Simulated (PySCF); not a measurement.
**SMILES FC(F)(F)[Te]C(F)(F)F, C2F6Te: shieldings with and without spin–orbit coupling**

Mapped SMILES: `[F:1][C:2]([F:3])([F:4])[Te:5][C:6]([F:7])([F:8])[F:9]`.

Level of theory for the GIAO shieldings: PBE0/pcJ-1 (dyall-v2z on Te), gas phase, Gaussian nuclear model, structure from PBE0-D3(BJ)/def2-SVP (PySCF integrals, density fitting).

Equivalent atoms are averaged.

Isotropic shieldings, Schrödinger Hamiltonian:
```json
{"atoms": "Te5", "σ (ppm)": "1717"}
{"atoms": "F1/F3/F4/F7/F8/F9", "σ (ppm)": "202.5"}
{"atoms": "C2/C6", "σ (ppm)": "39.4"}
```

Question: How do these values change with scalar relativity and with spin–orbit coupling?

Answer: 
```tsv
atoms	place against the nearest atom past Zn	scalar change	spin change	σ, full (ppm)
Te5	itself	-275	+1108	2550
F1/F3/F4/F7/F8/F9	2 bonds away	-0.4	+3.9	206.0
C2/C6	bonded	-1.4	+37.6	75.6
```

Scalar change: spin-free X2C less non-relativistic. Spin change: spin–orbit X2C less spin-free X2C; at a heavy nucleus it also holds the spin-dependent field terms, which shield all compounds of the element alike (a few ppm at F already). At C2/C6 (bonded): shielded by 37.6 ppm, so its chemical shift falls against a spin-free estimate.

Question: How much does spin–orbit coupling lower the total energy, and what happens to the HOMO–LUMO gap?

Answer: With screened-nuclear spin–orbit coupling the energy falls by 29.6 eV, nearly all of it in the cores of the heavy atoms; the gap goes from 5.13 to 5.14 eV.

Run times: 3 timed runs behind this (PBE0/pcJ-1 Te:dyall-v2z NMR shielding; inputs of 9 atoms) took 2.2 to 8.4 min of wall time each, on one thread of Arm Neoverse V2. The hosts were shared with other jobs.
